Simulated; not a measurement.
Results of a calculation; reference values are marked as such.
Fr+, configuration [Rn]. Code: a radial shooting solver on a logarithmic mesh with Libxc functionals. Model: scalar-relativistic Kohn-Sham, Slater X-alpha with alpha = 0.616, spin-unpolarised, spherical densities, finite nucleus; Fermi nuclear charge, rms radius 5.6951 fm.

Normalised radial functions P(r) = r R(r), r in bohr:

| r | 5s | 5d |
|---|---|---|
| 0.0006698 | 0.0908 | 0.0000 |
| 0.001048 | 0.1235 | 0.0000 |
| 0.001641 | 0.1639 | 0.0001 |
| 0.002589 | 0.2098 | 0.0002 |
| 0.004052 | 0.2494 | 0.0007 |
| 0.006342 | 0.2613 | 0.0023 |
| 0.009926 | 0.2075 | 0.0075 |
| 0.01566 | 0.0424 | 0.0232 |
| 0.02451 | -0.2164 | 0.0654 |
| 0.03837 | -0.3981 | 0.1612 |
| 0.06053 | -0.1683 | 0.3209 |
| 0.09474 | 0.4277 | 0.4186 |
| 0.1483 | 0.3936 | 0.1618 |
| 0.2321 | -0.6164 | -0.4403 |
| 0.3662 | -0.3902 | -0.4789 |
| 0.5732 | 1.1581 | 0.4881 |
| 0.8971 | 1.1357 | 1.1288 |
| 1.415 | 0.2646 | 0.7044 |
| 2.215 | 0.0146 | 0.1757 |
| 3.467 | 0.0001 | 0.0151 |
| 5.427 | 0.0000 | 0.0003 |

5s: eigenvalue -223.31 eV, 4 radial nodes at r = 0.0170, 0.0693, 0.179, 0.410 bohr, <r> = 0.751 bohr, 90 % of the charge inside 1.06 bohr. 5d: eigenvalue -60.031 eV, 2 radial nodes at r = 0.169, 0.471 bohr, <r> = 1.04 bohr, 90 % of the charge inside 1.53 bohr.

Time and hardware: the run behind this took 0.19 s (wall time) on one thread (processor not recorded).
